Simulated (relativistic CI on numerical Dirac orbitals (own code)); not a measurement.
Method of calculation: Dirac-Coulomb-Breit CI, orbitals from a KLI potential per configuration, model QED, unscaled Slater integrals (own radial code, finite nucleus).

Configurations in the expansion (outside the closed core [Ne]): 3s²3p⁶3d⁶, 3s²3p⁵3d⁷, 3s²3p⁴3d⁸, 3s3p⁶3d⁷, 3p⁶3d⁸, 3s²3p⁶3d⁵4s, 3s3p⁵3d⁸, 3s²3p⁶3d⁵4p, 3s²3p⁶3d⁵4d, 3s²3p⁴3d⁷4s, 3s²3p⁵3d⁶4s, 3s²3p⁶3d⁵4f, 3s²3p⁶3d⁴4s², 3s²3p⁴3d⁷4p, 3s²3p⁶3d⁴4s4p, 3s²3p⁵3d⁶4p, 3s²3p⁴3d⁷4d, 3s²3p⁶3d⁵5s, 3s²3p⁵3d⁵4s², 3s²3p⁵3d⁶4d, 3s²3p⁶3d⁵5d, 3s²3p⁶3d⁵6s, 3p⁶3d⁷4p. Levels of other configurations are missing.

At this charge energies of transitions that change n are usually good to better than 1 %, and those within a shell (Δn = 0) to a few per cent.

Outline of the computed level scheme of Lv XCIII. Lowest level of each configuration: 3s²3p⁶3d⁶ ³F4 at 0.00 eV; 3s²3p⁵3d⁷ ⁵G°6 at 1162.57 eV.

Some strong electric-dipole decays among the lowest 45 levels: 3s²3p⁵3d⁷ ³D°3 → 3s²3p⁶3d⁶ ³F4 (1.6e+13 s⁻¹); 3s²3p⁵3d⁷ ³F°4 → 3s²3p⁶3d⁶ ³F4 (1.4e+13 s⁻¹); 3s²3p⁵3d⁷ ³P°1 → 3s²3p⁶3d⁶ ³P2 (1.1e+13 s⁻¹); 3s²3p⁵3d⁷ ³P°1 → 3s²3p⁶3d⁶ ³P0 (7.2e+12 s⁻¹); 3s²3p⁵3d⁷ ³P°2 → 3s²3p⁶3d⁶ ³P2 (7.2e+12 s⁻¹); 3s²3p⁵3d⁷ ¹P°1 → 3s²3p⁶3d⁶ ³P2 (6.1e+12 s⁻¹); 3s²3p⁵3d⁷ ³D°3 → 3s²3p⁶3d⁶ ³P2 (4.3e+12 s⁻¹); 3s²3p⁵3d⁷ ³G°5 → 3s²3p⁶3d⁶ ³F4 (2.5e+12 s⁻¹).

LS names give the leading component of a level, which can be under half, so a name can repeat, a term be missing and a line seem to break the LS rules.

Run time: the calculation behind this took 28 s on one thread (processor not recorded).
